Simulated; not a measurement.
Reactions of H$_{6}$N$_{2}$O$_{2}$Ti, SMILES `[NH2][Ti]([NH2])([OH])[OH]`.

Computed with an electronic-structure code on PBE0-D4/def2-TZVP structures; ΔE is electronic, products minus reactants. CBS: MP2 limit from def2 TZ/QZ plus the TZ coupled-cluster correction, frozen cores. This one scheme is used for every species. Functionals use def2-TZVPP. def2 core potentials past Kr. For Ge, Nb, Ta, Ti outer-core shells are correlated without core-valence functions, which leaves a few kJ/mol of doubt a bond. Scalar relativity is left out up to krypton. One conformer a species, not always the lowest.

```csv
reaction,r2SCAN-D4 (kJ/mol)
`[NH2][Ti]([NH2])([OH])[OH]` + HCl → `[NH2][Ti]([OH])([OH])[Cl]` + NH₃,-106
`[NH2][Ti]([NH2])([OH])[OH]` + `[O]=[Nb]([OH])([F])[F]` → `[NH2][Ti]([OH])([OH])[F]` + `[NH2][Nb](=[O])([OH])[F]`,-32
`[NH2][Ti]([NH2])([OH])[OH]` + `O[C](F)(F)[GeH3]` → `[NH2][Ti]([OH])([OH])[OH]` + `N[C](F)(F)[GeH3]`,-56
`[NH2][Ti]([NH2])([OH])[OH]` + `C[SiH](F)[SiH2]Cl` → `[NH2][Ti]([OH])([OH])[Cl]` + `C[SiH](F)[SiH2]N`,-47
`[NH2][Ti]([NH2])([OH])[OH]` + H–F → `[NH2][Ti]([OH])([OH])[F]` + NH₃,-119
`[NH2][Ti]([NH2])([OH])[OH]` + `[NH]=[Ta]([Cl])([Cl])[Cl]` → `[NH2][Ti]([OH])([OH])[Cl]` + `[NH]=[Ta]([NH2])([Cl])[Cl]`,-48
`[NH2][Ti]([NH2])([OH])[OH]` + H₂O → `[NH2][Ti]([OH])([OH])[OH]` + NH₃,-63
`[NH2][Ti]([NH2])([OH])[OH]` + `C[CH2][Ge][OH]` → `[NH2][Ti]([OH])([OH])[OH]` + `C[CH2][Ge][NH2]`,-47
```

(1) Give the CCSD(T)/CBS values in the same order. (Best estimate.)

Largest T1 diagnostic: 0.024, for `[NH2][Ti]([OH])([OH])[Cl]`.

## Answers

(1) The calculation gave: -98, -28, -53, -40, -99, -43, -53, -44 kJ/mol.

Wall times of runs on species here (2 to 13 atoms): PBE0-D4/def2-TZVPP single point (18 runs), 0.15 to 10 s each on 2 to 4 threads; CCSD(T)/def2-TZVPP single point (18 runs), 0.25 s to 5.5 min each on 2 to 4 threads, plus one NVIDIA H100 GPU for one of the runs. They ran on various AMD EPYC, Arm Neoverse and Intel Xeon processors (where recorded). Some hosts and some GPUs were shared, and the program was a development build.
